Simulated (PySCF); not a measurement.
**Reproducing measurements on C7H8O**

**The experiment to reproduce.**

Abu-samha, Wang, Carroll, Saethre, Boerve, Phys. Chem. Chem. Phys. 2026 (oxygen 1s photoelectron spectroscopy of gaseous alcohols) lists, for the gas: O 1s binding energy of O1 538.556 eV; C 1s binding energy of C2 292.152 eV.

How close the calculation comes is told at the end.

Species: C7H8O.
Numbering: `[OH:1][CH2:2][c:3]1[cH:4][cH:5][cH:6][cH:7][cH:8]1` (hydrogens: H9 on O1; H10, H11 on C2; H12 on C4; H13 on C5; H14 on C6; H15 on C7; H16 on C8)

Structure used (PBE0-D3(BJ)/def2-SVP), in Å, numbered top down from 1:
```xyz
16
C7H8O angstrom
O     -2.5893   -1.1114   -0.5863
C     -2.0408   -0.1774    0.3003
C     -0.5488   -0.0022    0.1547
C      0.2417   -1.0654   -0.2937
C      1.6228   -0.9217   -0.4089
C      2.2331    0.2861   -0.0732
C      1.4518    1.3511    0.3742
C      0.0701    1.2077    0.4830
H     -2.3504   -0.8405   -1.4799
H     -2.5333    0.8128    0.2229
H     -2.2661   -0.5528    1.3136
H     -0.2451   -2.0081   -0.5548
H      2.2281   -1.7606   -0.7617
H      3.3159    0.3994   -0.1646
H      1.9212    2.3036    0.6323
H     -0.5393    2.0505    0.8232
```

Runs made with PySCF (gas phase, on this PBE0-D3(BJ)/def2-SVP geometry; non-relativistic but for the core-level run):

```
                                                                          level                            job  basis functions  wall time
delta-SCF UKS SCAN, pcX-2 on the ionised atom, pcseg-1 elsewhere, spin-free X2C  ΔSCF core ionisation, 6 holes              183       84 s
```

Hardware: an Arm Neoverse V1 with one thread, on a shared host.

## Comparison

**Core binding energies.** PySCF, delta-SCF UKS SCAN, pcX-2 on the ionised atom, pcseg-1 elsewhere, spin-free X2C.

| level and atom | computed (eV) | measured (eV) | computed − measured (eV) |
| --- | --- | --- | --- |
| O 1s, O1 | 538.75 | 538.556 | +0.19 |
| C 1s, C2 | 292.21 | 292.152 | +0.06 |

Sources, in the order of the opening: Abu-samha, Wang, Carroll, Saethre, Boerve, Phys. Chem. Chem. Phys. 2026 (oxygen 1s photoelectron spectroscopy of gaseous alcohols). Against the first value of each row the mean signed difference is +0.13 eV and the largest in size +0.19 eV. The computed values are vertical, without vibrational structure; measured positions hang on the energy calibration. 

The geometry is computed, not the measured one. Where a level misses, the cause wasn't examined.
